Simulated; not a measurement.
Polarisabilities and homonuclear dispersion coefficients (atomic units). Calculated with a radial shooting solver on a logarithmic mesh with Libxc functionals: scalar-relativistic Kohn-Sham, LDA (Slater exchange, Perdew-Wang correlation), spin-unpolarised, spherical densities, finite nucleus; Fermi nuclear charge, rms radius of each element as measured or else 0.836 A^(1/3) + 0.57 fm. Response by self-consistent Sternheimer equations with the Hartree and adiabatic LDA kernel, the relativistic mass of each level held fixed and spin-orbit coupling left out. For heavy and open-shell atoms this level of theory can miss by tens of per cent. "Uncoupled" leaves out the induced potential. Quadrupole and octupole values are given only where no p, d or f shell is open.

species,configuration,alpha1 (bohr^3),"alpha1, uncoupled",alpha2 (bohr^5),alpha3 (bohr^7),C6,C8,recommended alpha1
Au2+,[Xe] 4f14 5d9,8.909,14.66,-,-,58.81,-,-
Nb,[Kr] 4d4 5s1,97.62,183.0,-,-,1103,-,98 +/- 8
Rh,[Kr] 4d8 5s1,53.23,91.50,-,-,472.2,-,66 +/- 10
Sc+,[Ar] 3d1 4s1,52.26,74.38,-,-,340.5,-,-
Hs,[Rn] 5f14 6d6 7s2,45.95,98.45,-,-,578.7,-,36 +/- 4
Cu+,[Ar] 3d10,8.170,11.19,72.75,317.5,27.94,603.4,-
Ge3+,[Ar] 3d10 4s1,5.447,7.614,10.93,47.39,13.15,166.4,-

Recommended values: Schwerdtfeger and Nagle, table of static dipole polarisabilities (2023 update), measured or computed.

Beside tabulated values, note that spin-unpolarised runs miss the spin-polarisation part of the exchange energy of open shells.

Run times: 7 timed runs behind this needed 0.52 to 6.2 s of wall time each (median 0.99 s), on one thread (processor not recorded).
